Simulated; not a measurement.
Reactions of CH6B2O2, SMILES `BOC(B)O`.

Program: an electronic-structure code. Geometries: PBE0-D4/def2-TZVP. ΔE: electronic, gas phase. CCSD(T)/CBS is the MP2 limit (def2-TZVPP, def2-QZVPP) plus CCSD(T) − MP2 in def2-TZVPP, frozen cores. This one scheme is used for every species. Functionals use def2-TZVPP. For As, Se outer-core shells are correlated without core-valence functions, which leaves a few kJ/mol of doubt a bond. Scalar relativity is left out up to krypton. Each species was taken in one conformer, which may not be the lowest. Close contacts that the SMILES don't draw, and that count in the energies: B···O 1.72 Å in `BOC(B)O`; O···B 1.65 Å in `BC(O)OC`; O···B 1.66 Å in `BC(O)O`.

| reaction | ωB97M-V (eV) | PBE0-D4 (eV) | PBE-D4 (eV) |
| --- | --- | --- | --- |
| `BOC(B)O` + `CO[SiH2]F` → `BO[SiH2]F` + `BC(O)OC` | -0.29 | -0.29 | -0.31 |
| `BOC(B)O` + H₂O → `BC(O)O` + `BO` | -0.26 | -0.27 | -0.30 |
| `BOC(B)O` + `[SiH3]C[AsH2]` → `B[AsH]C[SiH3]` + `BOCO` | -0.45 | -0.52 | -0.45 |
| `BOC(B)O` + `F[SiH2][SeH]` → `B[Se][SiH2]F` + `BC(O)O` | 0.41 | 0.31 | 0.27 |
| `BOC(B)O` + `B1N[SiH2]1` → `BN1B[SiH2]1` + `BC(O)O` | 0.34 | 0.30 | 0.30 |

(1) Give the CCSD(T)/CBS values in the same order. (An estimate is asked.)

Largest T1 diagnostic: 0.014, for `B1N[SiH2]1`.

Answers

(1) Computed: -0.30, -0.19, -0.57, 0.35, 0.34 eV.

Wall times of runs on species here (3 to 12 atoms): PBE-D4/def2-TZVPP single point (14 runs), 0.25 to 4.5 s each; PBE0-D4/def2-TZVP vibrational analysis (12 runs), 0.8 s to 3.5 min each. They ran on 2 to 4 threads of various Arm Neoverse and Intel Xeon processors (where recorded). Some hosts were shared, so the times are rough. The program was a development build.
